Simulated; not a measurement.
Neutral astatine inside a hard spherical wall (all orbitals vanish at R), configuration held at [Hg] 6p5 and not refilled when levels cross. All-electron calculation, scalar-relativistic Kohn-Sham, LDA (Slater exchange, VWN5 correlation), spin-unpolarised, spherical densities, finite nucleus; Fermi nuclear charge, rms radius 5.5391 fm. Program: a radial shooting solver on a logarithmic mesh with Libxc functionals. Eigenvalues in eV, with the zero of energy where the potential of the charges vanishes at infinity; a dash marks a level that is unbound or too diffuse for the functional's potential to be trusted. A positive occupied level is held by the wall or, in an anion where self-interaction has pushed it up, behind a barrier. The pressure on the wall is -dE/dV.

R (bohr)  E (hartree)  kinetic (hartree)    e(5p)    e(5d)    e(6s)   e(6p)  e(7s, empty)  e(6d, empty)  pressure (GPa)
free      -22848.0352          26076.159  -116.93  -39.752  -19.638  -6.851        -0.722             -               0
20        -22848.0352          26076.159  -116.93  -39.752  -19.638  -6.851        -0.719         0.803        < 0.0001
15        -22848.0352          26076.159  -116.93  -39.752  -19.638  -6.851        -0.690         1.076        < 0.0001
12        -22848.0352          26076.159  -116.92  -39.751  -19.638  -6.850        -0.582         1.375        0.000160
8         -22848.0332          26076.179  -116.81  -39.638  -19.539  -6.757         0.584         2.610           0.103
4         -22847.4349          26079.317  -109.46  -32.588  -13.558   0.494        26.848        18.160             135
2.5       -22840.0770          26109.361  -81.717   -6.561   19.207  44.437        146.15        85.093            6000

Run times: 7 timed runs behind this took 0.13 to 0.15 s of wall time each (median 0.14 s), on one thread (processor not recorded).
